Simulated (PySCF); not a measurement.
**Nuclear quadrupole coupling in `O[SiH](O)[C@@H]1C[SiH2]1`**

Compound: C₂H₈O₂Si₂.
Structure used (GFN2-xTB), in Å, numbered top down from 1:
```
atom  x, y, z in Å
O1    -1.9666   -1.1291    1.1666
Si2   -1.2503   -0.4857   -0.1394
O3    -2.3577    0.5326   -0.7888
C4     0.3030    0.3870    0.4481
C5     1.3175    0.8628   -0.6131
Si6    1.9998   -0.4245    0.5722
H7    -2.9147   -1.2252    1.1635
H8    -0.9529   -1.5257   -1.1264
H9    -2.0983    1.1279   -1.4845
H10    0.1064    1.1345    1.2112
H11    1.0941    0.5807   -1.6337
H12    1.6188    1.9002   -0.5509
H13    2.8990    0.0379    1.6171
H14    2.2012   -1.7739    0.0761
```

Field gradients from the PBE0/pcSseg-1 density (PySCF, non-relativistic), principal values in atomic units, ordered |Vxx| ≤ |Vyy| ≤ |Vzz|:

```csv
atom,Vxx,Vyy,Vzz
O1,-0.3898,-1.1293,1.5191
O3,-0.3357,-1.1785,1.5142
```

Question: Find the asymmetry η = (Vxx − Vyy)/Vzz and the couplings χ = eQV/h (234.96 MHz × Q in barn × V in au), with Q(17O) = −0.0256 b.

Answer: 
```
atom     environment  nucleus     η  χzz (MHz)  χxx (MHz)  χyy (MHz)
  O1  silanol oxygen      17O  0.49      -9.14       2.34       6.79
  O3  silanol oxygen      17O  0.56      -9.11       2.02       7.09
```

The tensor is traceless: Vxx + Vyy + Vzz = 0.

Question: What is Vzz at O3 in SI units (1 au = 9.71736 × 10²¹ V/m²)?

Answer: 1.5142 au = 14.714 × 10²¹ V/m².

Were the hydrogens deuterons (Q(2H) = 0.00286 b), χzz would run from 106 kHz (H8) to 350 kHz (H9).

One conformer (not necessarily the lowest) at the GFN2-xTB geometry, without solvent, vibrations or thermal averaging. GFN2-xTB bond lengths can be off by several hundredths of an ångström, more for odd bonds, and the gradients follow them. A larger basis could move these couplings by a tenth or more.

These values come from a run that also computed NMR shieldings. The run took 16 s of wall time on Arm Neoverse V2, one thread, no GPU, shared host, and the process peaked at 0.72 GiB of memory.
